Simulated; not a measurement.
Values are calculated unless marked as measured or tabulated.
All-electron atom: neutral flerovium in [Rn] 5f14 6d10 7s2 7p2 (a chosen configuration; the ground configuration is not known). Code: a radial shooting solver on a logarithmic mesh with Libxc functionals. Model: Dirac Kohn-Sham, BLYP, spin-unpolarised, spherical densities, finite nucleus; open shells fill j = l - 1/2 first; Fermi nuclear charge, rms radius 6.1 fm (estimated from 0.836 A^(1/3) + 0.57 fm).

Unscreened Slater integrals over Kohn-Sham orbitals (cm^-1). Large and small components are both included. Empty in this configuration: 7p3/2.

| integral | value |
|---|---|
| F0(7p1/2,7p1/2) | 69993 |
| F0(7p1/2,6d5/2) | 84349 |
| G3(7p1/2,6d5/2) | 18429 |
| F0(7p1/2,7s1/2) | 77770 |
| G1(7p1/2,7s1/2) | 50058 |
| F0(7p1/2,6d3/2) | 85558 |
| G1(7p1/2,6d3/2) | 21787 |
| F0(7p1/2,7p3/2) | 53263 |
| G2(7p1/2,7p3/2) | 21365 |
| F0(6d5/2,6d5/2) | 122660 |
| F2(6d5/2,6d5/2) | 64868 |
| F4(6d5/2,6d5/2) | 43435 |
| F0(6d5/2,7s1/2) | 100530 |
| G2(6d5/2,7s1/2) | 36116 |
| F0(6d5/2,6d3/2) | 127250 |
| F2(6d5/2,6d3/2) | 67195 |
| G2(6d5/2,6d3/2) | 66748 |
| G4(6d5/2,6d3/2) | 44825 |
| F0(6d5/2,7p3/2) | 58131 |
| F2(6d5/2,7p3/2) | 15556 |
| G1(6d5/2,7p3/2) | 6412.3 |
| G3(6d5/2,7p3/2) | 4941.6 |
| F0(7s1/2,7s1/2) | 89169 |
| F0(7s1/2,6d3/2) | 102670 |
| G2(7s1/2,6d3/2) | 31573 |
| F0(7s1/2,7p3/2) | 56192 |
| G1(7s1/2,7p3/2) | 19163 |
| F0(6d3/2,6d3/2) | 132450 |
| F2(6d3/2,6d3/2) | 70448 |
| F0(6d3/2,7p3/2) | 58492 |
| F2(6d3/2,7p3/2) | 14199 |
| G1(6d3/2,7p3/2) | 4562.0 |
| G3(6d3/2,7p3/2) | 3791.0 |
| F0(7p3/2,7p3/2) | 44941 |
| F2(7p3/2,7p3/2) | 22937 |

Timing: the calculation behind this took 0.37 s on one thread (processor not recorded).
